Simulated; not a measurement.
All-electron atom: Tm4+ in [Xe] 4f11 (the NIST ground configuration).

All-electron calculation, Dirac Kohn-Sham, exchange-only PBE, spin-unpolarised, spherical densities, point nucleus; open shells are shared between the two j in proportion to 2j + 1. Program: a radial shooting solver on a logarithmic mesh with Libxc functionals.

Energy parts (Ry):
part                   energy
total             -27149.8805
kinetic            30079.7081
electron-nucleus  -67062.1910
Hartree            10394.6648
exchange            -562.0624

Orbitals (lengths in bohr, moments of r in powers of bohr; <r^-3> diverges for s and p1/2; r(90%) holds 90 % of the orbital's charge):
orbital     occ.  eigenvalue (Ry)       <r^4>  <r^-3>  r(90%)
1s1/2          2        -4356.560   8.076e-07       -  0.0363
2s1/2          2        -737.9113   0.0001243       -   0.131
2p1/2          2        -703.4554  0.00007590       -   0.116
2p3/2          4        -631.4107   0.0001047   12820   0.126
3s1/2          2        -169.0171    0.004694       -   0.324
3p1/2          2        -153.8729    0.004202       -   0.316
3p3/2          4        -138.6639    0.005337    2812   0.335
3d3/2          4        -112.8536    0.003729   480.1   0.308
3d5/2          6        -109.5308    0.004013   417.8   0.313
4s1/2          2        -36.51007      0.1131       -   0.714
4p1/2          2        -30.41744      0.1261       -   0.735
4p3/2          4        -26.96037      0.1603   639.9   0.780
4d3/2          4        -16.93504      0.2173   94.23   0.843
4d5/2          6        -16.30201      0.2348   80.56   0.860
4f5/2    4.71429         -4.10636      0.9930   13.11    1.19
4f7/2    6.28571         -4.00723       1.061   12.56    1.21
5s1/2          2         -7.33677       3.622       -    1.70
5p1/2          2         -5.58439       5.574       -    1.90
5p3/2          4         -5.08424       7.242   91.67    2.03
5d3/2          0         -2.77391       25.28   7.780    2.79
5d5/2          0         -2.72259       27.12   6.621    2.84
6s1/2          0         -2.47380       91.47       -    3.80
6p1/2          0         -2.01510       147.7       -    4.29
6p3/2          0         -1.91434       176.3   19.17    4.48

The highest occupied level is 4f7/2 at -54.521 eV. The density falls to 0.001 e/bohr^3 at r = 2.98 bohr.

Run time: the calculation behind this needed 0.25 s of wall time on one thread (processor not recorded).
